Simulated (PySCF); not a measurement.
**Removal energies of Db⁷⁷⁺ from EOM-IP-GCCSD**

Reference: closed-shell Db⁷⁷⁺, [Ar] 3d10; one electron is removed. Calculated with PySCF 2.14, two-component X2C-1e with screened spin-orbit coupling, an even-tempered Gaussian basis (17 s from 11 bohr⁻², ratio 2.6; 15 p from 14 bohr⁻², ratio 2.6; 10 d from 14 bohr⁻², ratio 2.6; 5 f from 14 bohr⁻², ratio 2.8); frozen [Ar]; the 94 highest virtual spinors dropped; of the others 70 kept and the rest restored at second order. No Breit or QED terms. Binding energies in eV.

```csv
level,Koopmans,second order,EOM-CCSD
3d3/2,10793.2,10792.4,10792.4
3d5/2,10433.2,10432.8,10432.8
```

For comparison, the ionisation energy of Db⁷⁷⁺ is 10420 ± 120 eV (theoretical estimate listed by NIST; NIST Atomic Spectra Database, ionization energies).

Run time: the PySCF run behind this took 2.5 s of wall time on one thread of AMD EPYC 7R43. The host was shared with other jobs. Work shared with other runs, such as the integrals, isn't counted.
